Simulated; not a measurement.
Sg4+, 102 electrons, occupied as [Rn] 5f14 6d2 (the NIST ground configuration). Calculated with a radial shooting solver on a logarithmic mesh with Libxc functionals: scalar-relativistic Kohn-Sham, LDA (Slater exchange, Perdew-Wang correlation), spin-unpolarised, spherical densities, point nucleus.

Local quantities along the radius. ELF = 1/(1 + alpha^2) is the electron localisation function; alpha = (tau - tau_W)/tau_unif compares the Pauli kinetic energy density with that of the uniform gas; r v_xc is r times the local exchange-correlation potential (hartree bohr); -r V(r) is the screened charge that the Kohn-Sham potential presents (atomic units). tau is taken from the large components.

r (bohr)	ELF	alpha	r v_xc	-r V(r)
0.0006462	1.000	0.01350	-0.1154	105.5
0.0007584	1.000	0.01494	-0.1292	105.4
0.00089	1.000	0.01666	-0.1444	105.3
0.001036	1.000	0.01864	-0.1602	105.1
0.001216	1.000	0.02119	-0.1784	105.0
0.001415	0.999	0.02422	-0.1972	104.8
0.001661	0.999	0.02826	-0.2185	104.6
0.001949	0.999	0.03350	-0.2414	104.4
0.002269	0.998	0.04007	-0.2644	104.1
0.002663	0.998	0.04938	-0.2899	103.8
0.003125	0.996	0.06234	-0.3162	103.4
0.003638	0.994	0.07977	-0.3416	103.0
0.004269	0.989	0.1065	-0.3682	102.5
0.00501	0.979	0.1468	-0.3940	101.9
0.005832	0.959	0.2055	-0.4171	101.3
0.006844	0.917	0.3018	-0.4394	100.6
0.007968	0.835	0.4441	-0.4582	99.78
0.00935	0.691	0.6681	-0.4762	98.83
0.01097	0.516	0.9685	-0.4941	97.75
0.01277	0.387	1.259	-0.5145	96.59
0.01499	0.333	1.414	-0.5444	95.22
0.01759	0.370	1.304	-0.5871	93.67
0.02048	0.478	1.044	-0.6400	92.03
0.02403	0.620	0.7825	-0.7043	90.10
0.0282	0.721	0.6215	-0.7688	87.95
0.03283	0.753	0.5733	-0.8216	85.69
0.03853	0.709	0.6412	-0.8615	83.08
0.04485	0.582	0.8474	-0.8840	80.37
0.05264	0.414	1.189	-0.9032	77.27
0.06177	0.348	1.367	-0.9420	73.90
0.07191	0.431	1.149	-1.013	70.47
0.08439	0.598	0.8200	-1.109	66.61
0.09903	0.694	0.6641	-1.190	62.54
0.1153	0.659	0.7200	-1.224	58.50
0.1353	0.480	1.042	-1.220	54.10
0.1575	0.336	1.407	-1.224	49.82
0.1848	0.408	1.205	-1.298	45.24
0.2169	0.614	0.7934	-1.416	40.66
0.2525	0.706	0.6446	-1.487	36.41
0.2963	0.644	0.7442	-1.466	32.14
0.3477	0.419	1.178	-1.372	28.12
0.4048	0.290	1.563	-1.315	24.51
0.4751	0.438	1.132	-1.364	20.93
0.5575	0.623	0.7776	-1.449	17.60
0.649	0.631	0.7645	-1.480	14.72
0.7616	0.546	0.9124	-1.450	12.11
0.8866	0.475	1.052	-1.394	10.08
1.04	0.473	1.056	-1.334	8.387
1.221	0.515	0.9712	-1.269	7.118
1.421	0.523	0.9551	-1.185	6.244
1.668	0.448	1.110	-1.066	5.601
1.958	0.292	1.558	-0.9222	5.165
2.279	0.142	2.455	-0.7768	4.880
2.674	0.052	4.262	-0.6270	4.663
3.138	0.016	7.787	-0.4863	4.497
3.653	0.004	15.11	-0.3623	4.365
4.287	0.001	36.12	-0.2450	4.245
4.991	0.000	104.1	-0.1523	4.152
5.857	0.000	426.3	-0.08011	4.080

On this mesh the ELF has minima near r = 0.015, 0.062, 0.16, 0.40, 1.0 bohr, which separate the shells, and maxima near 0.033 (0.75), 0.099 (0.69), 0.25 (0.71), 0.65 (0.63), 1.4 (0.52).

Self-consistent cycle (total energy in hartree, residual of the potential): 1: -40463.38786, 4e+01; 2: -40505.75086, 2e+01; 3: -40512.46646, 2e+00; 4: -40511.13838, 2e+00; 5: -40511.53198, 3e-01; 6: -40511.54682, 6e-02; 7: -40511.54841, 1e-02; 8: -40511.54854, 3e-03; 9: -40511.54856, 3e-04; 10: -40511.54856, 1e-04; 11: -40511.54856, 8e-07; 12: -40511.54856, 5e-08; 13: -40511.54856, 2e-08; 14: -40511.54856, 4e-09.

The calculation behind this took 0.21 s of wall time on one thread of Arm Neoverse V2. The host was shared, so the time is rough.
